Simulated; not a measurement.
Reaction (hydrogenolysis of a C–N bond): `NCB1C=N1` + H₂ → `CB1C=N1` + NH₃

Program: an electronic-structure code. Geometries: PBE0-D4/def2-TZVP. ΔE: electronic, gas phase. CBS: MP2 limit from def2 TZ/QZ plus the TZ coupled-cluster correction, frozen cores. This one scheme is used for every species. DFT in def2-TZVPP. HSE06 is defined as in plane-wave codes. Each species was taken in one conformer, which may not be the lowest.

`NCB1C=N1`:

Cartesian coordinates in Å:
```
N -1.103 0.031 1.483
C 0.248 0.011 0.915
B 0.382 -0.014 -0.632
C 0.927 -0.036 -1.972
N -0.368 -0.037 -1.859
H -1.605 0.843 1.144
H -1.627 -0.770 1.151
H 0.790 -0.849 1.328
H 0.806 0.871 1.305
H 1.551 -0.050 -2.863
```

H₂:

Z-matrix (Å, degrees):
```
H
H 1 0.746
```

`CB1C=N1`:

Z-matrix (Å, degrees):
```
C
B 1 1.543
H 1 1.091 2 112.9
H 1 1.092 2 112.1 3 -124.0
H 1 1.096 2 108.3 3 118.2
C 2 1.446 1 161.6 3 -31.0
N 2 1.437 1 144.7 3 153.5
H 6 1.087 2 167.5 1 4.0
```

NH₃:

Z-matrix (Å, degrees):
```
N
H 1 1.013
H 1 1.013 2 107.1
H 1 1.013 2 107.1 3 -114.5
```

CCSD(T)/CBS gives -117.9 kJ/mol.

**Question.** Another level gave -109.3 kJ/mol. Which?
A. PBE/def2-TZVPP
B. HF/def2-TZVPP
C. BLYP-D4/def2-TZVPP
D. HSE06/def2-TZVPP

**Answer.** C. BLYP-D4 -109.3, PBE -114.0, HSE06 -118.5, HF/def2-TZVPP -130.0 kJ/mol.

Largest T1 diagnostic among the species: 0.011.

At CCSD(T), def2-SVP lies +10.8 kJ/mol from the extrapolated value and def2-TZVPP +1.6 kJ/mol. In def2-TZVPP, CCSD(T) changes the Hartree–Fock value by +13.7 kJ/mol (the triples alone add +3.6 kJ/mol) and MP2 changes it by +13.3 kJ/mol.

CCSD(T)/CBS has its own doubt, a few kJ/mol and more with outer-core shells, so smaller differences from it don't rank the levels.

Wall times of runs on species here (2 to 10 atoms): CCSD(T)/def2-SVP single point (4 runs), 0.1 to 11 s each; PBE0-D4/def2-TZVPP single point (4 runs), 0.05 to 7 s each; PBE0-D4/def2-TZVP relaxation (4 runs), 0.15 to 55 s each; PBE0-D4/def2-TZVP vibrational analysis (4 runs), 0.15 s to 5.9 min each. They ran on 2 threads of various AMD EPYC, Arm Neoverse and Intel Xeon processors (where recorded). Some hosts were shared with other jobs. The program was a development build.
